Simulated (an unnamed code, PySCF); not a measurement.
Isomers of CH8Si2. Gas-phase values, no solvent. Strings in code marks are SMILES.

Quantity: electronic energy of isomers of CH8Si2 relative to `C[SiH2][SiH3]`, in kJ/mol.

Level 1: B3LYP/cc-pVTZ // PBE0-D3(BJ)/def2-TZVP (unnamed code)
Level 2: PBE-D3(BJ)/def2-TZVP // PBE0-D3(BJ)/def2-TZVP (PySCF)
Level 3: PBE/cc-pVTZ // PBE0-D3(BJ)/def2-TZVP (unnamed code)
Level 4: B3LYP/LANL2DZ // PBE0-D3(BJ)/def2-TZVP (PySCF)

| species | level 1 | level 2 | level 3 | level 4 |
|---|---|---|---|---|
| `[SiH3]C[SiH3]` | 6.63 | 10.73 | 15.74 | 21.82 |
